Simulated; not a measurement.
Tl LXIV, 18 electrons, occupied as [He] 2s2 2p4 3s2 3p6 4s2 (not the ground configuration). Method: Dirac Kohn-Sham, Wu-Cohen GGA, spin-unpolarised, spherical densities, point nucleus; open shells fill j = l - 1/2 first; computed with a radial shooting solver on a logarithmic mesh with Libxc functionals.

Spin-orbit splittings of the eigenvalues, e(l+1/2) - e(l-1/2), with zeta = 2 splitting/(2l+1) and mean radii in bohr:

[
 {"shell": "2p", "occ.": "4", "splitting (eV)": "2144", "zeta (eV)": "1429", "<r> j=l-1/2": "0.05489", "<r> j=l+1/2": "0.06331"},
 {"shell": "3p", "occ.": "6", "splitting (eV)": "569.0", "zeta (eV)": "379.3", "<r> j=l-1/2": "0.1529", "<r> j=l+1/2": "0.1658"}
]

Time and hardware: the calculation behind this took 0.07 s of wall time on one thread (processor not recorded).
